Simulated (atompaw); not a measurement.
## Pu: PAW (atompaw) pseudisation with PBE, scalar-relativistic reference atom.

Pu (Z = 94), PAW, made with atompaw 4.2.0.5 (PBE, scalar-relativistic). Core [Xe] 4f14 5d10, reference 5f6 6s2 6p6 6d0 7s2 7p0. Waves: 6s (bound): rc 2.35 bohr; 7s (bound): rc 2.50 bohr; 6p (bound): rc 2.70 bohr; 7p (bound, empty): rc 3.00 bohr; 6d (bound, empty): rc 3.00 bohr; 6d channel at 0.55 Ry: rc 3.00 bohr; 5f (bound): rc 1.35 bohr; 5f channel at 1.2 Ry: rc 3.00 bohr. Local part: bessel scheme, radius 2.85 bohr. Core correction: smooth core density matched at 2.40 bohr. Augmentation charge: sinc compensation charge, radius 2.95 bohr; PAW radius 3.00 bohr; waves and projectors: custom rrkj vanderbiltortho.

All-electron outer shells of the reference configuration (PBE, scalar-relativistic, ld1.x):

```json
{"shell": "5p", "level (eV)": "-223.00", "outermost node (bohr)": "0.39", "outermost maximum (bohr)": "0.67"}
{"shell": "5d", "level (eV)": "-105.97", "outermost node (bohr)": "0.41", "outermost maximum (bohr)": "0.76"}
{"shell": "6s", "level (eV)": "-49.01", "outermost node (bohr)": "0.75", "outermost maximum (bohr)": "1.29"}
{"shell": "6p", "level (eV)": "-22.38", "outermost node (bohr)": "0.85", "outermost maximum (bohr)": "1.56"}
{"shell": "7s", "level (eV)": "-3.85", "outermost node (bohr)": "1.69", "outermost maximum (bohr)": "3.47"}
{"shell": "5f", "level (eV)": "-1.97", "outermost node (bohr)": "0.42", "outermost maximum (bohr)": "0.99"}
{"shell": "6d", "level (eV)": "-1.32", "outermost node (bohr)": "1.03", "outermost maximum (bohr)": "2.48"}
{"shell": "7p", "level (eV)": "-0.96", "outermost node (bohr)": "2.19", "outermost maximum (bohr)": "5.18"}
```

Q: Does this generation succeed?

A: No. atompaw 4.2.0.5 stopped with "atompaw: The overlap operator has at least one negative eigenvalue!": the overlap operator built from these waves and projectors is not positive definite.

Cost: the atompaw run behind this lasted 24 s of wall time on one thread (processor not recorded).
